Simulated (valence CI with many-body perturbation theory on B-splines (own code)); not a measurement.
Results of a calculation; reference values are marked as such.
## From CI to CI+MBPT in Cm46+

Method: valence CI with perturbative core correlation (CI+MBPT): four valence electrons over a frozen Dirac-Fock core [Kr] 4d10, a basis of 8 s, 8 p, 9 d, 9 f, 6 g, 3 h, 2 i functions for each j, with the one-electron correlation potential Σ1, the two-electron term Σ2, the three-electron term Σ3, Breit, model QED; selected CI, second order for the rest, scaled by the run's own slope (own B-spline code, finite nucleus).

No measured spectrum was set against this ion. As an estimate, large intervals hold to a few tenths of a per cent, small ones and those within an open d or f shell to about a per cent. Core correlation moves these levels by up to 10000 cm⁻¹, and in measured spectra 5 to 20 % of such shifts remained as error; rates that hang on mixing are uncertain with them. Only levels of the ground parity were solved; by the run's estimate the other parity begins above the list, which can be wrong where configurations are misplaced.

Each rung adds one term. CI alone is the Dirac-Coulomb CI over the frozen core; QED comes last and gives the full result, which names the levels. Energies are above (4f5/2^4) J=4 on the same rung, in cm⁻¹.

Levels are named by their leading jj configuration (3d3/2^4 stands for four electrons in 3d with j = 3/2), which in mixed levels can hold well under half, so a name can repeat and another be missing. Letters in brackets count levels of one name in rising energy.

| Level | CI alone | Σ1 | Σ2 | Σ3 | Breit | QED | Full |
| --- | --- | --- | --- | --- | --- | --- | --- |
| (4f5/2^4) J=2 | 48840 | +17 | -3619 | +858 | +1838 | -22 | 47912 |
| (4f5/2^3 4f7/2) J=5 [a] | 117542 | +1181 | +2686 | +191 | -5187 | +523 | 116936 |
| (4f5/2^3 4f7/2) J=4 [a] | 147452 | +1150 | +986 | +268 | -4046 | +488 | 146299 |
| (4f5/2^4) J=0 | 148895 | +218 | -7069 | +814 | +3600 | +16 | 146474 |
| (4f5/2^3 4f7/2) J=1 [a] | 155635 | +1201 | -102 | +998 | -2353 | +507 | 155887 |
| (4f5/2^3 4f7/2) J=6 [a] | 161204 | +1317 | +2123 | +37 | -8116 | +561 | 157126 |
| (4f5/2^3 4f7/2) J=7 | 172956 | +1271 | +1437 | -54 | -9456 | +531 | 166684 |
| (4f5/2^3 4f7/2) J=3 [a] | 170652 | +1224 | +121 | +659 | -4036 | +510 | 169129 |
| (4f5/2^3 4f7/2) J=2 [a] | 174186 | +1224 | -1122 | +706 | -3196 | +507 | 172304 |
| (4f5/2^3 4f7/2) J=8 | 180688 | +1248 | +1262 | +183 | -11078 | +516 | 172819 |
| (4f5/2^3 4f7/2) J=3 [b] | 179977 | +1239 | -1700 | +1030 | -2942 | +512 | 178116 |
| (4f5/2^3 4f7/2) J=2 [b] | 190386 | +1301 | -485 | -441 | -3653 | +536 | 187644 |
| (4f5/2^3 4f7/2) J=5 [b] | 211365 | +1345 | -1268 | +367 | -6280 | +542 | 206071 |
| (4f5/2^3 4f7/2) J=4 [b] | 238410 | +1420 | -3704 | +1951 | -5321 | +562 | 233318 |
| (4f5/2^3 4f7/2) J=1 [b] | 257467 | +1389 | -4946 | +1087 | -982 | +538 | 254554 |
| (4f5/2^2 4f7/2^2) J=6 [a] | 264247 | +2308 | +4512 | +94 | -10213 | +998 | 261946 |
| (4f5/2^3 4f7/2) J=4 [c] | 273315 | +1621 | -3280 | +852 | -5288 | +641 | 267861 |
| (4f5/2^3 4f7/2) J=6 [b] | 286321 | +1531 | -3797 | +921 | -7419 | +590 | 278146 |
| (4f5/2^2 4f7/2^2) J=7 [a] | 288248 | +2454 | +4368 | +220 | -13114 | +1057 | 283232 |
| (4f5/2^3 4f7/2) J=5 [c] | 295875 | +1812 | -3222 | +874 | -6713 | +715 | 289339 |
| (4f5/2^3 4f7/2) J=2 [c] | 297062 | +1831 | -4196 | +1212 | -4155 | +713 | 292468 |
| (4f5/2^2 4f7/2^2) J=8 [a] | 301673 | +2463 | +3938 | +390 | -14962 | +1055 | 294557 |
| (4f5/2^3 4f7/2) J=3 [c] | 299591 | +1744 | -4470 | +1415 | -4356 | +673 | 294596 |
| (4f5/2^2 4f7/2^2) J=4 [a] | 303507 | +2409 | +2517 | +202 | -8500 | +1025 | 301161 |
| (4f5/2^2 4f7/2^2) J=5 [a] | 310274 | +2336 | +1897 | +161 | -8956 | +987 | 306698 |
| (4f5/2^2 4f7/2^2) J=2 [a] | 309389 | +2393 | +2304 | +681 | -6978 | +1014 | 308804 |
| (4f5/2^2 4f7/2^2) J=3 [a] | 313289 | +2423 | +1746 | +862 | -8135 | +1030 | 311214 |
| (4f5/2^2 4f7/2^2) J=1 [a] | 321230 | +2460 | +2384 | +114 | -7333 | +1037 | 319892 |
| (4f5/2^2 4f7/2^2) J=2 [b] | 329825 | +2326 | -236 | -204 | -6879 | +973 | 325805 |
| (4f5/2^2 4f7/2^2) J=9 | 336750 | +2477 | +2606 | +647 | -16839 | +1039 | 326680 |
| (4f5/2^2 4f7/2^2) J=8 [b] | 337963 | +2506 | +3600 | -38 | -15593 | +1052 | 329490 |

The middle columns are the shifts that each term adds.

(1) How does the ionisation energy move along the ladder, and which term matters most?

Answers

(1) CI alone 2331.4, + Σ1 2335.3, + Σ2 2346.3, + Σ3 2346.4, + Breit 2345.3, + QED 2345.5 eV. The largest step is Σ2, 11.1 eV. NIST lists 2320 ± 120 eV (theoretical).

The run behind this needed 3.6 min (wall time) on one thread of Intel Xeon at 2.3 GHz. The host was shared, so the time is rough.
